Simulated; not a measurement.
## Cost against result

Saddle point of CH6Cl2Si, singlet (CH₅ClSi ([CH3][SiH2][Cl]) + HCl → SiH₂Cl₂ ([Cl][SiH2][Cl]) + CH₄; bonds formed: Si1–Cl7, C2–H6; bonds broken: Si1–C2, H6–Cl7), PBE0-D4/def2-TZVP structure:

Si1  (-0.929, -0.352, -0.216)
C2  (1.140, 0.022, -0.047)
H3  (-0.546, -1.272, -1.322)
H4  (-1.525, -1.209, 0.820)
Cl5  (-2.039, 0.995, -1.270)
H6  (0.302, 0.583, 0.727)
Cl7  (-0.891, 1.288, 1.730)
H8  (1.825, 0.619, 0.570)
H9  (1.257, 0.351, -1.079)
H10  (1.405, -1.026, 0.087)
(Å)

Barriers are electronic and count from the start structure reached by relaxing down the imaginary mode.

Computed with an electronic-structure code (basis: as named in each row); correlated methods freeze the cores. B3LYP uses VWN-RPA correlation. Extrapolation: Hartree–Fock as exp(−7.88 √X), correlation as X^−2.97.

Times are rough, for one single point on 4 threads of a shared host (Arm Neoverse V2).

The estimate by CCSD(T) at an estimated basis limit (MP2 extrapolated from triple and quadruple zeta, plus CCSD(T) − MP2 in triple zeta) is 2.079 eV.

```tsv
method	basis	time (s)	barrier (eV)	method less estimate
HF	STO-3G	under 1	4.174	2.095
PBE-D4	STO-3G	under 1	2.601	0.522
SPW92	def2-SVP	under 1	1.542	-0.537
B3LYP-D4	6-31G	under 1	2.383	0.304
PBE-D4	def2-SVP	under 1	1.825	-0.254
PBE0-D4	def2-SVP	under 1	2.006	-0.073
SPW92	def2-TZVPP	1	1.446	-0.633
PBE-D4	def2-TZVPP	2	1.717	-0.362
BLYP-D4	def2-TZVPP	2	1.937	-0.141
CCSD(T)	def2-SVP	2	2.498	0.419
B3LYP-D4	def2-TZVPP	2	2.054	-0.025
BHLYP-D4	def2-TZVPP	2	2.243	0.164
CAM-B3LYP-D4	def2-TZVPP	2	2.140	0.062
PBE0-D4	def2-TZVPP	3	1.878	-0.200
r2SCAN-D4	def2-TZVPP	3	1.825	-0.254
RPA on PBE	def2-TZVPP	4	2.193	0.114
wB97M-V	def2-SVP	4	2.144	0.065
B2PLYP	def2-TZVPP	4	2.123	0.045
r2SCAN0-D4	def2-TZVPP	4	1.937	-0.142
PBE-QIDH	def2-TZVPP	4	2.012	-0.067
wB97X-V	def2-TZVPP	6	2.100	0.021
wB97M-V	def2-TZVPP	7	2.028	-0.051
B97M-V	def2-TZVPP	8	2.027	-0.051
MP2	def2-QZVPP	15	2.005	-0.074
CCSD(T)	def2-TZVPP	79	2.169	0.090
```

All methods are single points on the PBE0-D4 structures.

T1 diagnostic: at most 0.011.

Labels in which every atom is bracketed show which atoms are joined, not bond orders.
